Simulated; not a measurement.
Reaction (atomization): `[CH3][Al]([CH3])[CH2]F` → Al• + 3 C• + F• + 8 H•

Computed with an electronic-structure code on PBE0-D4/def2-TZVP structures; ΔE is electronic, products minus reactants. CCSD(T)/CBS adds triple-zeta CCSD(T) − MP2 to the extrapolated MP2 energy (def2 sets, frozen cores). This one scheme is used for every species, atoms too. Functionals use def2-TZVPP. B3LYP here is the variant with VWN-RPA as its local correlation; programs differ in this. No spin–orbit coupling; open shells (•) take unrestricted orbitals. Spin–orbit coupling would lower the free atoms: a little for Al, C, F. Each species was taken in one conformer, which may not be the lowest.

**Question.** What is ΔE at CCSD(T)/CBS? (Best estimate.)

**Answer.** The program gave: +4719.7 kJ/mol.

**Question.** What do these levels give: revPBE-D4, PBE, B3LYP, CCSD/def2-SVP, HF/def2-TZVPP, CCSD/def2-TZVPP? (An estimate is asked.)

**Answer.** Computed: revPBE-D4 4679.9, PBE 4766.5, B3LYP 4686.0, CCSD/def2-SVP 4456.2, HF/def2-TZVPP 3541.4, CCSD/def2-TZVPP 4555.2 kJ/mol.

Largest T1 diagnostic among the species: 0.018.

From PBE to PBE0 (25 % exact exchange), in def2-TZVPP and without D4, ΔE moves by −59.8 kJ/mol: exact exchange takes away binding that semilocal exchange gives to molecules. Leaving LDA and LC-ωPBE aside and taking each functional with its dispersion term where it has one, the values, not all of them listed here, spread over 180.7 kJ/mol, from BHLYP-D4 to PBE-D4. LDA lies +568.6 kJ/mol from PBE without D4, its usual overbinding. In def2-TZVPP, CCSD(T) changes the Hartree–Fock value by +1069.3 kJ/mol (the triples alone add +55.5 kJ/mol) and MP2 changes it by +1119.4 kJ/mol; breaking electron pairs costs correlation energy, which Hartree–Fock lacks.

For atomizations the MP2-based limit and the directly extrapolated one differ by several kJ/mol either way, and by 10 to 25 for some Ge, Se and Sn compounds, so smaller differences from it don't rank the levels.

Wall times of runs on species here (13 atoms): revPBE-D4/def2-TZVPP single point, 1.8 s; LC-wPBE/def2-TZVPP single point, 2.2 s; PBE0-D4/def2-TZVPP single point, 2.6 s; CCSD(T)/def2-SVP single point, 5.5 s; PBE0-D4/def2-TZVP relaxation, 21 s; CCSD(T)/def2-TZVPP single point, 3 min. They ran on 4 threads of Arm Neoverse V2. The hosts were shared, so the times are rough. The program was a development build.
